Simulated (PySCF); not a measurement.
Hydroxymethyl radical (CH₂OH), doublet, geometry from GFN2-xTB; HF/3-21G in PySCF.

Starting point, a job that works:

Input for PySCF:
```python
from pyscf import gto, scf

mol = gto.Mole()
mol.atom = '''
    C     0.685555    0.025060   -0.033260
    O    -0.671254   -0.121865   -0.005443
    H    -1.098199    0.739235   -0.058755
    H     1.128206    0.974578    0.202513
    H     1.226693   -0.889257    0.099351
'''
mol.basis = '3-21g'
mol.charge = 0
mol.spin = 1
mol.verbose = 4
mol.build()

mf = scf.UHF(mol)
mf.kernel()
mf.analyze()
```

It converges to -113.77264 Eh.

Edit:
```diff
 mol.basis = '3-21g'
-mol.charge = 0
+mol.charge = 1
 mol.spin = 1
```

Problem. Predict the outcome of the edited job.

Solution. The charge was typed as 1. The program stops before any SCF cycle: `RuntimeError: Electron number 16 and spin 1 are not consistent`.

Edit:
```diff
 mol.atom = '''
-    C     0.685555    0.025060   -0.033260
-    O    -0.671254   -0.121865   -0.005443
-    H    -1.098199    0.739235   -0.058755
-    H     1.128206    0.974578    0.202513
-    H     1.226693   -0.889257    0.099351
+C     0.68555475    0.02506030   -0.03326015
+O    -0.67125356   -0.12186477   -0.00544343
+H    -1.09819889    0.73923507   -0.05875489
+H     1.12820553    0.97457786
+H     1.22669342   -0.88925661    0.09935069
 '''
```

Problem. What happens when this is run?

Solution. The z coordinate of atom 4 was lost. The program stops before any SCF cycle: `ValueError: Coordinates error in H     1.12820553    0.97457786`.

Edit:
```diff
 mol.spin = 1
+mol.unit = 'Bohr'
 mol.build()
```

Problem. What does the program do after this edit?

Solution. unit='Bohr' was typed over coordinates in ångström. The run ends without an error, but with the wrong result: -110.01767 Eh against -113.77264 Eh for the correct input (3.75 Eh). Signs: nuclear repulsion 66.80 Eh in place of 35.35 Eh; <S^2> 0.75 in place of 0.76.

Edit:
```diff
 mf = scf.UHF(mol)
+mf.max_cycles = 200
+mf.conv_tol = 1e-2
 mf.kernel()
```

Problem. What does the program do after this edit?

Solution. mf.max_cycles is no attribute (max_cycle is), and conv_tol is loose. The run ends without an error, but with the wrong result: -113.77222 Eh against -113.77264 Eh for the correct input (0.268 kcal/mol).
